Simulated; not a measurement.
**Molecular dynamics of F2GeH6Si**

input.yaml

```yaml
crystal:
  periodic: [false, false, false]
  atoms:
    - { symbol: Ge, position_ang: [-0.14928, -0.151365, 0.012291] }
    - { symbol: H, position_ang: [0.349778, -0.641964, 1.651685] }
    - { symbol: F, position_ang: [1.235251, 0.925379, 0.035355] }
    - { symbol: F, position_ang: [-1.029651, 0.832079, -1.207325] }
    - { symbol: H, position_ang: [-0.044376, -1.572718, -0.552038] }
    - { symbol: Si, position_ang: [-2.595432, 0.194222, 1.047192] }
    - { symbol: H, position_ang: [-3.421486, -0.465366, -0.016249] }
    - { symbol: H, position_ang: [-2.96955, -0.385963, 2.391035] }
    - { symbol: H, position_ang: [-2.778032, 1.681269, 1.07623] }
    - { symbol: H, position_ang: [-0.799125, -0.270374, 1.548224] }
basis:
  gaussian: { orbitals: def2-SVP }
hamiltonian:
  xc: pbe
md:
  timestep: 0.5
  n_steps: 200
  ensemble: nve
  temperature: 100.0
  initial_velocities: maxwell_boltzmann
  seed: 9285
```

Run as:

```bash
$ dft run input.yaml --threads 4 --pin off --max-ram 5120MiB --backend cpu --events-out ev --progress --plain --runs-dir out
```

It starts at the highest image of a converged band. Of that band: Neighbouring images differ by up to 2.5 eV, so the band resolves the path poorly. A vibrational analysis at the climbing image gives one clearly imaginary mode, 1390i cm⁻¹: a first-order saddle point.

Output, in part (one step line in 4, the closing report, with atoms numbered from 0):

```
md step     0: t =     0.00 fs  T =   100.0 K  F+E_penalty+E_count = -69893.63314050 eV  E_kin = 0.103408 eV  conserved = -69893.52973250 eV  (27 SCF iters)
md step     4: t =     2.00 fs  T =    87.9 K  F+E_penalty+E_count = -69893.62051706 eV  E_kin = 0.090867 eV  conserved = -69893.52964970 eV  (32 SCF iters)
md step     8: t =     4.00 fs  T =    68.3 K  F+E_penalty+E_count = -69893.60021784 eV  E_kin = 0.070656 eV  conserved = -69893.52956204 eV  (32 SCF iters)
md step    12: t =     6.00 fs  T =    59.6 K  F+E_penalty+E_count = -69893.59121183 eV  E_kin = 0.061598 eV  conserved = -69893.52961382 eV  (32 SCF iters)
md step    16: t =     8.00 fs  T =    52.7 K  F+E_penalty+E_count = -69893.58415007 eV  E_kin = 0.054503 eV  conserved = -69893.52964718 eV  (32 SCF iters)
md step    20: t =    10.00 fs  T =    42.0 K  F+E_penalty+E_count = -69893.57297531 eV  E_kin = 0.043419 eV  conserved = -69893.52955618 eV  (25 SCF iters)
md step    24: t =    12.00 fs  T =    46.5 K  F+E_penalty+E_count = -69893.57753982 eV  E_kin = 0.048054 eV  conserved = -69893.52948554 eV  (24 SCF iters)
md step    28: t =    14.00 fs  T =    82.0 K  F+E_penalty+E_count = -69893.61427022 eV  E_kin = 0.084770 eV  conserved = -69893.52949977 eV  (31 SCF iters)
md step    32: t =    16.00 fs  T =   150.3 K  F+E_penalty+E_count = -69893.68483903 eV  E_kin = 0.155426 eV  conserved = -69893.52941278 eV  (30 SCF iters)
md step    36: t =    18.00 fs  T =   273.2 K  F+E_penalty+E_count = -69893.81194049 eV  E_kin = 0.282532 eV  conserved = -69893.52940856 eV  (29 SCF iters)
md step    40: t =    20.00 fs  T =   444.2 K  F+E_penalty+E_count = -69893.98979866 eV  E_kin = 0.459289 eV  conserved = -69893.53050978 eV  (29 SCF iters)
md step    44: t =    22.00 fs  T =   474.4 K  F+E_penalty+E_count = -69894.02165745 eV  E_kin = 0.490619 eV  conserved = -69893.53103859 eV  (28 SCF iters)
md step    48: t =    24.00 fs  T =   412.5 K  F+E_penalty+E_count = -69893.95525666 eV  E_kin = 0.426557 eV  conserved = -69893.52870009 eV  (30 SCF iters)
md step    52: t =    26.00 fs  T =   609.5 K  F+E_penalty+E_count = -69894.16153308 eV  E_kin = 0.630275 eV  conserved = -69893.53125765 eV  (30 SCF iters)
md step    56: t =    28.00 fs  T =   687.9 K  F+E_penalty+E_count = -69894.24163637 eV  E_kin = 0.711355 eV  conserved = -69893.53028171 eV  (28 SCF iters)
md step    60: t =    30.00 fs  T =   719.0 K  F+E_penalty+E_count = -69894.27319264 eV  E_kin = 0.743554 eV  conserved = -69893.52963912 eV  (30 SCF iters)
md step    64: t =    32.00 fs  T =   837.0 K  F+E_penalty+E_count = -69894.39561592 eV  E_kin = 0.865510 eV  conserved = -69893.53010626 eV  (30 SCF iters)
md step    68: t =    34.00 fs  T =   946.3 K  F+E_penalty+E_count = -69894.50882022 eV  E_kin = 0.978541 eV  conserved = -69893.53027955 eV  (29 SCF iters)
md step    72: t =    36.00 fs  T =   989.8 K  F+E_penalty+E_count = -69894.55350586 eV  E_kin = 1.023491 eV  conserved = -69893.53001450 eV  (29 SCF iters)
md step    76: t =    38.00 fs  T =  1036.2 K  F+E_penalty+E_count = -69894.60085430 eV  E_kin = 1.071493 eV  conserved = -69893.52936132 eV  (30 SCF iters)
md step    80: t =    40.00 fs  T =  1191.6 K  F+E_penalty+E_count = -69894.76250613 eV  E_kin = 1.232198 eV  conserved = -69893.53030807 eV  (30 SCF iters)
md step    84: t =    42.00 fs  T =  1294.6 K  F+E_penalty+E_count = -69894.86907381 eV  E_kin = 1.338679 eV  conserved = -69893.53039464 eV  (30 SCF iters)
md step    88: t =    44.00 fs  T =  1336.2 K  F+E_penalty+E_count = -69894.91104626 eV  E_kin = 1.381746 eV  conserved = -69893.52930026 eV  (30 SCF iters)
md step    92: t =    46.00 fs  T =  1504.2 K  F+E_penalty+E_count = -69895.08536868 eV  E_kin = 1.555436 eV  conserved = -69893.52993317 eV  (30 SCF iters)
md step    96: t =    48.00 fs  T =  1699.0 K  F+E_penalty+E_count = -69895.28718897 eV  E_kin = 1.756899 eV  conserved = -69893.53028968 eV  (30 SCF iters)
md step   100: t =    50.00 fs  T =  1819.0 K  F+E_penalty+E_count = -69895.41134888 eV  E_kin = 1.880983 eV  conserved = -69893.53036552 eV  (29 SCF iters)
md step   104: t =    52.00 fs  T =  1856.2 K  F+E_penalty+E_count = -69895.44940021 eV  E_kin = 1.919489 eV  conserved = -69893.52991114 eV  (29 SCF iters)
md step   108: t =    54.00 fs  T =  1940.3 K  F+E_penalty+E_count = -69895.53566548 eV  E_kin = 2.006468 eV  conserved = -69893.52919714 eV  (28 SCF iters)
md step   112: t =    56.00 fs  T =  2176.8 K  F+E_penalty+E_count = -69895.78175260 eV  E_kin = 2.250990 eV  conserved = -69893.53076223 eV  (30 SCF iters)
md step   116: t =    58.00 fs  T =  2280.0 K  F+E_penalty+E_count = -69895.88862201 eV  E_kin = 2.357688 eV  conserved = -69893.53093419 eV  (29 SCF iters)
md step   120: t =    60.00 fs  T =  2203.9 K  F+E_penalty+E_count = -69895.80849686 eV  E_kin = 2.279014 eV  conserved = -69893.52948303 eV  (28 SCF iters)
md step   124: t =    62.00 fs  T =  2207.8 K  F+E_penalty+E_count = -69895.81298660 eV  E_kin = 2.283033 eV  conserved = -69893.52995349 eV  (28 SCF iters)
md step   128: t =    64.00 fs  T =  2231.4 K  F+E_penalty+E_count = -69895.83811722 eV  E_kin = 2.307452 eV  conserved = -69893.53066540 eV  (28 SCF iters)
md step   132: t =    66.00 fs  T =  2122.1 K  F+E_penalty+E_count = -69895.72480737 eV  E_kin = 2.194419 eV  conserved = -69893.53038836 eV  (26 SCF iters)
md step   136: t =    68.00 fs  T =  1941.8 K  F+E_penalty+E_count = -69895.53737571 eV  E_kin = 2.007982 eV  conserved = -69893.52939375 eV  (29 SCF iters)
md step   140: t =    70.00 fs  T =  1895.4 K  F+E_penalty+E_count = -69895.48939142 eV  E_kin = 1.960042 eV  conserved = -69893.52934937 eV  (30 SCF iters)
md step   144: t =    72.00 fs  T =  1986.6 K  F+E_penalty+E_count = -69895.58466199 eV  E_kin = 2.054252 eV  conserved = -69893.53041009 eV  (29 SCF iters)
md step   148: t =    74.00 fs  T =  2017.4 K  F+E_penalty+E_count = -69895.61620723 eV  E_kin = 2.086159 eV  conserved = -69893.53004812 eV  (28 SCF iters)
md step   152: t =    76.00 fs  T =  2059.7 K  F+E_penalty+E_count = -69895.65899197 eV  E_kin = 2.129855 eV  conserved = -69893.52913652 eV  (30 SCF iters)
md step   156: t =    78.00 fs  T =  2260.4 K  F+E_penalty+E_count = -69895.86777883 eV  E_kin = 2.337419 eV  conserved = -69893.53035936 eV  (29 SCF iters)
md step   160: t =    80.00 fs  T =  2402.8 K  F+E_penalty+E_count = -69896.01567608 eV  E_kin = 2.484674 eV  conserved = -69893.53100257 eV  (29 SCF iters)
md step   164: t =    82.00 fs  T =  2341.4 K  F+E_penalty+E_count = -69895.95162893 eV  E_kin = 2.421191 eV  conserved = -69893.53043813 eV  (29 SCF iters)
md step   168: t =    84.00 fs  T =  2214.0 K  F+E_penalty+E_count = -69895.81880398 eV  E_kin = 2.289489 eV  conserved = -69893.52931469 eV  (26 SCF iters)
md step   172: t =    86.00 fs  T =  2247.4 K  F+E_penalty+E_count = -69895.85370233 eV  E_kin = 2.323940 eV  conserved = -69893.52976244 eV  (29 SCF iters)
md step   176: t =    88.00 fs  T =  2359.0 K  F+E_penalty+E_count = -69895.97019458 eV  E_kin = 2.439418 eV  conserved = -69893.53077638 eV  (28 SCF iters)
md step   180: t =    90.00 fs  T =  2326.8 K  F+E_penalty+E_count = -69895.93691317 eV  E_kin = 2.406106 eV  conserved = -69893.53080688 eV  (29 SCF iters)
md step   184: t =    92.00 fs  T =  2149.2 K  F+E_penalty+E_count = -69895.75203108 eV  E_kin = 2.222476 eV  conserved = -69893.52955518 eV  (30 SCF iters)
md step   188: t =    94.00 fs  T =  2078.2 K  F+E_penalty+E_count = -69895.67835488 eV  E_kin = 2.149007 eV  conserved = -69893.52934769 eV  (28 SCF iters)
md step   192: t =    96.00 fs  T =  2139.9 K  F+E_penalty+E_count = -69895.74363575 eV  E_kin = 2.212801 eV  conserved = -69893.53083509 eV  (29 SCF iters)
md step   196: t =    98.00 fs  T =  2058.7 K  F+E_penalty+E_count = -69895.65915607 eV  E_kin = 2.128812 eV  conserved = -69893.53034407 eV  (30 SCF iters)
md step   200: t =   100.00 fs  T =  1919.0 K  F+E_penalty+E_count = -69895.51349641 eV  E_kin = 1.984421 eV  conserved = -69893.52907559 eV  (27 SCF iters)
Total energy: -69895.51353887 eV, -2568.6127456726 hartree
Atom 0 at     0.428522    -0.242770    -0.228807 Å, force     0.473157     0.143038     0.114251 eV/Å
Atom 1 at     1.407068    -1.029227     0.873614 Å, force    -1.629449     0.382975    -0.601141 eV/Å
Atom 2 at     1.630774     1.010339    -0.441071 Å, force    -0.186201     0.377251    -0.195711 eV/Å
Atom 3 at    -1.171836     0.577302    -0.102407 Å, force     0.914483    -0.203573     0.985707 eV/Å
Atom 4 at    -0.036479    -0.775329    -1.582470 Å, force     0.467955    -0.658558    -0.309994 eV/Å
Atom 5 at    -4.068552     0.479486     1.310785 Å, force    -0.806266    -0.747808    -1.845188 eV/Å
Atom 6 at    -3.163284    -0.685083     1.000068 Å, force    -0.166406     0.010272     0.250413 eV/Å
Atom 7 at    -5.488630     0.037458     1.606257 Å, force     0.247454    -0.071967     0.127344 eV/Å
Atom 8 at    -4.167096     1.308330     0.046826 Å, force     0.038061    -0.086127     0.130975 eV/Å
Atom 9 at    -3.577663     1.327364     2.336702 Å, force     0.647213     0.854498     1.343345 eV/Å
Dipole moment:     0.193970    -0.511161     0.093928 e Å
```

The run went to its last step. The conserved energy stayed within 0.17 meV per atom of its start (net change 0.066 meV per atom), so the integration is sound. The kinetic energy rose, since the run started high on the potential surface and went downhill. It ends in pieces (F2GeH2 + H4Si), so much of that is their flight and rotation, not heat. A run of 0.1 ps of so small a system gives no equilibrium averages. The orbitals stay closed-shell, which can raise the energy where a bond breaks towards radicals; this wasn't checked here.

Between its relaxed ends the band would form Ge1–Si6, H2–H10 and break Ge1–H2, Si6–H10. These pairs go: Ge1–Si6 2.68 → 4.81 Å, H2–H10 1.21 → 5.70 Å, Ge1–H2 1.78 → 1.67 Å, Si6–H10 1.92 → 1.42 Å. In the last frame they stand as before the step (other bonds may differ from the relaxed reactants and products). Also parted: Ge1–H10 1.67 → 5.01 Å. It ends as F2GeH2 + H4Si. Pairs count as bonded within 1.25 times the sum of covalent radii (0.12 Å more for H–H).

Last frame:

```xyz
10
Properties=species:S:1:pos:R:3
Ge 0.428 -0.243 -0.229
H 1.407 -1.029 0.874
F 1.631 1.010 -0.441
F -1.172 0.577 -0.102
H -0.036 -0.775 -1.583
Si -4.069 0.479 1.311
H -3.163 -0.685 1.000
H -5.489 0.037 1.606
H -4.167 1.308 0.047
H -3.578 1.327 2.337
```

Time of the run: 3.5 min on 4 threads of Arm Neoverse V1, on a shared host, peak memory 0.17 GiB.
